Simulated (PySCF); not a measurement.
# SMILES Cc1cpccc1Br, C₆H₆BrP

Geometry:
| atom | x (Å) | y (Å) | z (Å) |
| --- | --- | --- | --- |
| C1 | -2.081 | 0.049 | -0.010 |
| C2 | -0.600 | -0.168 | 0.011 |
| C3 | -0.099 | -1.453 | 0.124 |
| P4 | 1.567 | -1.932 | 0.171 |
| C5 | 2.322 | -0.377 | 0.037 |
| C6 | 1.651 | 0.820 | -0.070 |
| C7 | 0.269 | 0.918 | -0.082 |
| Br8 | -0.464 | 2.680 | -0.239 |
| H9 | -2.381 | 0.695 | 0.816 |
| H10 | -2.615 | -0.894 | 0.074 |
| H11 | -2.379 | 0.540 | -0.936 |
| H12 | -0.820 | -2.258 | 0.192 |
| H13 | 3.404 | -0.355 | 0.039 |
| H14 | 2.226 | 1.734 | -0.149 |

Theory: PySCF 2.14.0, GIAO KT3/pcSseg-1 magnetisability, rotational g tensor and spin-rotation constants, non-relativistic, gas phase. Geometry: GFN2-xTB.

The calculation is non-relativistic, which matters for the atoms heavier than Zn.

Question: What are the magnetisability and the molar susceptibility?

Answer: Isotropic -1613 × 10⁻³⁰ J/T², or -97.1 × 10⁻⁶ cm³/mol; principal values -2261, -1356, -1222 × 10⁻³⁰ J/T², anisotropy 979 × 10⁻³⁰ J/T² (root of half the summed squared differences of the principal values). The susceptibility is in cgs units.

Question: Split it along the inertial axes a, b, c into diamagnetic and paramagnetic parts about the centre of mass, with the quadrupole moment.

Answer: 
| axis | χ (10⁻⁶ cm³/mol) | diamagnetic (10⁻⁶ cm³/mol) | paramagnetic (10⁻⁶ cm³/mol) | summed x² of all electrons (Å²) | quadrupole Θ (D Å) |
| --- | --- | --- | --- | --- | --- |
| a | -81.2 | -597.5 | 516.3 | 357.5 | -6.76 |
| b | -74.0 | -1584.3 | 1510.3 | 124.9 | +10.88 |
| c | -136.2 | -2046.4 | 1910.2 | 16.0 | -4.12 |

Anisotropies 2χaa − χbb − χcc = +47.7 and 2χbb − χaa − χcc = +69.4 × 10⁻⁶ cm³/mol. Θ is traceless in Buckingham's convention.

Question: And the rotational g tensor?

Answer: 
```tsv
axis	rotational constant (GHz)	g	nuclear part	electronic part
a	2.6610	-0.0403	0.6051	-0.6455
b	0.7039	-0.0165	0.4830	-0.4995
c	0.5586	+0.0055	0.5068	-0.5013
```
Asymmetric top; isotopes 79Br, 12C, 1H, 31P; no vibrational averaging.

The PySCF run behind this (14 atoms in its input) took 50 s of wall time on one thread of Arm Neoverse V1, with a peak memory of 0.75 GiB. The host was shared with other jobs.
